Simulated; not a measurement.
Reactions of `OC(F)([SiH3])CF`.

Program: an electronic-structure code. Geometries: PBE0-D4/def2-TZVP. ΔE: electronic, gas phase. CCSD(T)/CBS is the MP2 limit (def2-TZVPP, def2-QZVPP) plus CCSD(T) − MP2 in def2-TZVPP, frozen cores. This one scheme is used for every species. DFT in def2-TZVPP. For Se outer-core shells are correlated without core-valence functions, which leaves a few kJ/mol of doubt a bond. Scalar relativity is left out up to krypton. One conformer a species, not always the lowest.

```json
{"reaction": "`OC(F)([SiH3])CF` + `CC=O` → `O=CC[SiH3]` + `OC(F)CF`", "PBE0-D4 (kJ/mol)": "-24", "PBE-D4 (kJ/mol)": "-19"}
{"reaction": "`OC(F)([SiH3])CF` + H₂Se → `OC(F)([SiH3])[SeH]` + `CF`", "PBE0-D4 (kJ/mol)": "32", "PBE-D4 (kJ/mol)": "25"}
{"reaction": "`OC(F)([SiH3])CF` + `OBF` → `FBO[SiH3]` + `OC(F)CF`", "PBE0-D4 (kJ/mol)": "-106", "PBE-D4 (kJ/mol)": "-96"}
{"reaction": "`OC(F)([SiH3])CF` + `[OH][Al]([SH])[SH]` → `[SiH3][O][Al]([SH])[SH]` + `OC(F)CF`", "PBE0-D4 (kJ/mol)": "-133", "PBE-D4 (kJ/mol)": "-121"}
{"reaction": "`OC(F)([SiH3])CF` + `BC(=C)[SiH2]C` → `BC(=C)[SiH2][SiH3]` + `CC(O)(F)CF`", "PBE0-D4 (kJ/mol)": "-23", "PBE-D4 (kJ/mol)": "-21"}
{"reaction": "`OC(F)([SiH3])CF` + `[CH3][AlH][SH]` → `[CH3][AlH][S]CF` + `OC(F)[SiH3]`", "PBE0-D4 (kJ/mol)": "36", "PBE-D4 (kJ/mol)": "31"}
{"reaction": "`OC(F)([SiH3])CF` + NH₃ → `NCF` + `OC(F)[SiH3]`", "PBE0-D4 (kJ/mol)": "14", "PBE-D4 (kJ/mol)": "12"}
{"reaction": "`OC(F)([SiH3])CF` + H–F → `OC(F)(F)[SiH3]` + `CF`", "PBE0-D4 (kJ/mol)": "5", "PBE-D4 (kJ/mol)": "3"}
{"reaction": "`OC(F)([SiH3])CF` + `[OH][Al]([F])[F]` → `[F][Al]([F])[O][SiH3]` + `OC(F)CF`", "PBE0-D4 (kJ/mol)": "-129", "PBE-D4 (kJ/mol)": "-117"}
{"reaction": "`OC(F)([SiH3])CF` + `N[SiH2]S` → `N[SiH2]S[SiH3]` + `OC(F)CF`", "PBE0-D4 (kJ/mol)": "-97", "PBE-D4 (kJ/mol)": "-91"}
```

Problem. Give the CCSD(T)/CBS values in the same order. (Estimate.)

Solution. The calculation gave: -23, 32, -113, -139, -15, 39, 21, 15, -136, -93 kJ/mol.

Largest T1 diagnostic: 0.014, for `CC=O`.

Wall times of runs on species here (2 to 14 atoms): PBE-D4/def2-TZVPP single point (25 runs), 0.2 to 4.9 s each on 2 to 4 threads; CCSD(T)/def2-QZVPP single point (6 runs), 0.75 to 80 s each on 2 threads, plus one NVIDIA H100 GPU for one of the runs; PBE0-D4/def2-TZVP relaxation (25 runs), 0.76 to 97 s each on 2 to 4 threads; PBE0-D4/def2-TZVP vibrational analysis (20 runs), 1.2 s to 5.9 min each on 2 to 4 threads. They ran on various AMD EPYC and Arm Neoverse processors (where recorded). Some hosts and some GPUs were shared, and the program was a development build.
